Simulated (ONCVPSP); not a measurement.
**PBE ONCV dataset for Fr, scalar-relativistic all-electron reference.**

francium (Fr), optimised norm-conserving Vanderbilt (ONCV), made with ONCVPSP 4.0.1 (PBE, scalar-relativistic). Core [Xe] 4f14 5d10, reference 6s2 6p6 6d0.5 7s0.5. Waves: 6s+7s: rc 2.90 bohr, ncon 5, nbas 9, qcut 5.3 1/bohr, 2 projectors; 6p: rc 3.35 bohr, ncon 3, nbas 7, qcut 5 1/bohr, 2 projectors, debl 2.9 Ha; 6d: rc 4.00 bohr, ncon 3, nbas 6, qcut 2 1/bohr, 1 projector. Local part: polynomial inside 2.70 bohr (lpopt 5, dvloc0 6 Ha). Core correction: Teter function, fcfact 1.5, rcfact 1.65.

All-electron outer shells of the reference configuration (PBE, scalar-relativistic, ld1.x):

```
shell  level (eV)  outermost node (bohr)  outermost maximum (bohr)
   5d      -57.97                   0.47                      0.90
   6s      -28.79                   0.88                      1.58
   6p      -12.54                   1.01                      1.93
   7s       -2.37                   2.12                      4.52
   6d       -0.44                   1.29                      4.36
```

Calculated quality:

* Cutoffs needed: 8.7 Ha and 10 Ha (the cutoffs (Ha) at which the residual kinetic energy of the hardest occupied pseudo-wave falls to 1 and 0.1 mHa per electron)
* Ghost test: no bound ghost flagged; no localised positive-energy state flagged
* Configuration tests: 1 of 4 tests not solved or not reliable
* rms error of d²Exc/dni dnj: 3.41 mHa without and 0.78 mHa with the model core

Generation and tests took about 5.1 s on one core of a shared server CPU.
